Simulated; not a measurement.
Reaction (substitution at a C–C bond): `CCCBN` + H–F → `NBCF` + ethane

Calculated with an electronic-structure code (gas phase, PBE0-D4/def2-TZVP geometries, no zero-point term in ΔE). CBS: MP2 limit from def2 TZ/QZ plus the TZ coupled-cluster correction, frozen cores. This one scheme is used for every species. DFT in def2-TZVPP. One conformer a species, not always the lowest.

`CCCBN`:

Cartesian coordinates in Å:
```
C -1.649 -1.103 0.477
C -0.175 -1.279 0.150
C 0.404 -0.136 -0.690
B 0.531 1.247 0.052
N 1.653 2.054 -0.111
H -2.246 -1.056 -0.438
H -2.026 -1.935 1.077
H -1.828 -0.181 1.033
H -0.040 -2.227 -0.383
H 0.395 -1.378 1.081
H -0.252 0.016 -1.561
H 1.375 -0.435 -1.105
H -0.332 1.664 0.778
H 2.434 1.799 -0.693
H 1.756 2.950 0.332
```

H–F:

```xyz
2

F    -0.404    0.173    0.136
H     0.404   -0.173   -0.136
```

`NBCF`:

Cartesian coordinates in Å:
```
N -0.846 -0.976 0.575
B 0.115 -0.552 -0.324
C 0.587 0.948 -0.302
F -0.066 1.697 0.681
H -1.196 -1.916 0.622
H -1.251 -0.343 1.246
H 0.587 -1.319 -1.115
H 1.666 1.024 -0.115
H 0.404 1.437 -1.268
```

`CC`:

```xyz
8

C    -0.456   -0.356   -0.492
C     0.456    0.356    0.492
H    -0.133   -1.385   -0.663
H    -1.486   -0.391   -0.128
H    -0.468    0.149   -1.461
H     0.133    1.385    0.663
H     1.485    0.391    0.128
H     0.468   -0.149    1.461
```

```json
{"level": "ωB97M-V", "ΔE (kcal/mol)": "7.0"}
{"level": "CCSD/CBS(def2)", "ΔE (kcal/mol)": "9.5"}
```

(1) What does CCSD(T)/CBS give? (An estimate is asked.)

Largest T1 diagnostic among the species: 0.012.

## Answers

(1) The calculation gave: +10.2 kcal/mol. The listed levels differ from it by -3.2, -0.7 kcal/mol.

From PBE to PBE0 (25 % exact exchange), in def2-TZVPP and without D4, ΔE moves by +1.3 kcal/mol. In def2-TZVPP, CCSD(T) changes the Hartree–Fock value by +6.6 kcal/mol (the triples alone add +0.6 kcal/mol) and MP2 changes it by +9.1 kcal/mol.

CCSD(T)/CBS has its own doubt, a few kJ/mol and more with outer-core shells, so smaller differences from it don't rank the levels.

Wall times of runs on species here (2 to 15 atoms): PBE0-D4/def2-TZVPP single point (4 runs), 0.15 to 2.8 s each on 2 to 4 threads; B97M-V/def2-TZVPP single point (3 runs), 0.45 to 9 s each on 2 threads; wB97M-V/def2-TZVPP single point (4 runs), 0.55 to 10 s each on 2 to 4 threads; PBE0-D4/def2-TZVP relaxation (4 runs), 0.76 to 37 s each on 2 to 4 threads; PBE0-D4/def2-TZVP vibrational analysis (3 runs), 1.2 s to 1.7 min each on 2 threads; CCSD(T)/def2-TZVPP single point (4 runs), 0.25 s to 10 min each on 2 to 4 threads. They ran on Arm Neoverse V1 or Arm Neoverse V2 (where recorded). Some hosts were shared, and the program was a development build.
